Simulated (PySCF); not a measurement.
# Rn(3+) (radon, charge +3) across methods

[Xe] 4f14 5d10 6s2 6p3, high-spin 4S determinant. All numbers are calculated (PySCF 2.14, scalar relativity through the core potential, in aug-cc-pV5Z-PP with ECP60MDF (8s8p6d4f3g2h, 139 functions)).

| method | E (hartree) | mean ε 6s α (eV) | mean ε 6s β (eV) | mean ε 6p α (eV) | Σ⟨r²⟩ (bohr²) | ⟨S²⟩ |
| --- | --- | --- | --- | --- | --- | --- |
| PBE | -286.5039 | -51.776 | -49.452 | -35.732 | 42.16 | 3.751 |
| PBE0 | -286.4959 | -54.239 | -50.593 | -37.203 | 42.15 | 3.751 |
| LDA | -286.1231 | -51.999 | -50.049 | -35.834 | 42.22 | 3.751 |
| BLYP | -286.4554 | -51.423 | -49.506 | -35.418 | 42.23 | 3.751 |
| UHF | -285.44495 | -60.421 | -52.484 | -40.718 | 42.46 | 3.753 |
| M06 | -286.4984 | -53.429 | -51.119 | -36.607 | 42.20 | 3.750 |
| r2SCAN | -286.6129 | -52.704 | -49.348 | -36.283 | 42.11 | 3.752 |
| BP86 | -286.6375 | -51.858 | -49.674 | -35.811 | 42.11 | 3.751 |

Energies and moments cover only the electrons outside the core potential. Spin-orbit coupling, which splits the p, d and f shells strongly at this Z, is absent. Spin-orbit coupling is strong in this species (close to jj coupling), so the high-spin LS determinant is a model state, not a physical level.
